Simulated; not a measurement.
One start relaxed at several levels (unnamed code in def2-TZVP; correlated levels with the program's default frozen cores; the program runs unrestricted): [GaCl]+, multiplicity 2.

```xyz
2

Ga    -0.6762    -0.5866    -0.6371
Cl     0.6762     0.5866     0.6371
```
Charge +1, spin multiplicity 2.

CCSD(T) started from a stationary point reached with PBE0/def2-TZVP. Bonds are judged by distance (1.2 times the sum of covalent radii, 1.32 for bridging hydrogen, 1.5 where pieces are held stiffly; atoms across a flat four-ring of two O, N, S or halogen bridges, and doubly bridged s-block atoms, are not joined).

The multiplicity alone is fixed; the levels may sit in different spatial states.

```json
[
 {"level": "PBE", "first stationary point": "minimum", "lowering from it (kcal/mol)": "0.0", "final structure": "same bonds", "point group": "C∞v", "Cl–Ga bonds (Å)": "2.116", "lowest mode (cm⁻¹)": "396", "rough cost (core-s, shared machine)": "20"},
 {"level": "r2SCAN", "first stationary point": "minimum", "lowering from it (kcal/mol)": "0.0", "final structure": "same bonds", "point group": "C∞v", "Cl–Ga bonds (Å)": "2.078", "lowest mode (cm⁻¹)": "440", "rough cost (core-s, shared machine)": "40"},
 {"level": "B3LYP (VWN5)", "first stationary point": "minimum", "lowering from it (kcal/mol)": "0.0", "final structure": "same bonds", "point group": "C∞v", "Cl–Ga bonds (Å)": "2.123", "lowest mode (cm⁻¹)": "382", "rough cost (core-s, shared machine)": "30"},
 {"level": "PBE0", "first stationary point": "minimum", "lowering from it (kcal/mol)": "0.0", "final structure": "same bonds", "point group": "C∞v", "Cl–Ga bonds (Å)": "2.089", "lowest mode (cm⁻¹)": "425", "rough cost (core-s, shared machine)": "40"},
 {"level": "CCSD(T)", "first stationary point": "minimum", "lowering from it (kcal/mol)": "0.0", "final structure": "same bonds", "point group": "C∞v", "Cl–Ga bonds (Å)": "2.088", "lowest mode (cm⁻¹)": "437", "rough cost (core-s, shared machine)": "700 (from a pre-relaxed start)"}
]
```

No other multiplicity that converged ends lower.
PBE, B3LYP (VWN5): At the end point <S²> = 0.75.
r2SCAN, PBE0: At the end point <S²> = 0.76.
CCSD(T): At the end point <S²> of the reference = 0.76.
